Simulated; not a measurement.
# One reagent, a row of partners

Four-centre ligand exchange: CH₅N ([CH3][NH2]) meets different compounds of Si. Each row is one chosen step, not always the lowest open to these reactants.

Gas-phase electronic energies, without zero-point energy, by CCSD(T) at an estimated basis limit (MP2 extrapolated from triple and quadruple zeta, plus CCSD(T) − MP2 in triple zeta); the program, def2-TZVPP and QZVPP, frozen cores, on PBE0-D4/def2-TZVP structures. Extrapolation: Hartree–Fock as exp(−7.88 √X), correlation as X^−2.97. All energies, in kJ/mol, count from the separated reactants, without counterpoise correction; the start and end structures are the complexes reached by relaxing down from the saddle, and deeper ones may exist. Brackets give SMILES, or, where every atom is bracketed, only which atoms are joined. Steps whose reference was doubtful or whose search ended elsewhere are left out.

| reactants | products | broken | formed | start structure | saddle | end structure | saddle by PBE0-D4/TZ |
| --- | --- | --- | --- | --- | --- | --- | --- |
| CH₆Si ([CH3][SiH3]) + CH₅N ([CH3][NH2]) | CH₇NSi ([CH3][NH][SiH3]) + CH₄ | C–Si, H–N | C–H, N–Si | -12.1 | 199.9 | -56.6 | 182.5 |
| SiNH₅ ([NH2][SiH3]) + CH₅N ([CH3][NH2]) | CH₇NSi ([CH3][NH][SiH3]) + NH₃ | H–N, N–Si | H–N, N–Si | -11.8 | 129.2 | -13.1 | 107.9 |
| SiH₂Cl₂ ([Cl][SiH2][Cl]) + CH₅N ([CH3][NH2]) | CH₆ClNSi ([CH3][NH][SiH2][Cl]) + HCl | Cl–Si, H–N | Cl–H, N–Si | -23.9 | 22.9 | 4.7 | 13.8 |
| CH₅N ([CH3][NH2]) + SiH₃F ([F][SiH3]) | CH₇NSi ([CH3][NH][SiH3]) + HF | F–Si, H–N | F–H, N–Si | -18.8 | ? | 37.9 | 84.3 |

Problem. What is the height of the saddle for CH₅N ([CH3][NH2]) + SiH₃F ([F][SiH3])? (To be estimated.)

Solution. Computed: 102.3 kJ/mol relative to the separated reactants, between the members at 22.9 and 129.2; above its start structure the barrier is 102.3 − (-18.8) ≈ 121.1 kJ/mol.

Problem. How do the PBE0-D4 saddles lie against the coupled-cluster estimate?

Solution. All lower, by 9.1 to 21.4 kJ/mol.

The T1 diagnostic stays at or below 0.012.

For scale, one of the runs: CCSD(T)/def2-TZVPP, 289 basis functions, launched by `dft run in.yaml --threads 8 --pin off --events-out ev --progress --plain --max-ram 19148MiB`. The run took 99 s on 8 CPU threads of an Arm Neoverse V2 (shared host), with 9 GiB of host memory at its peak.
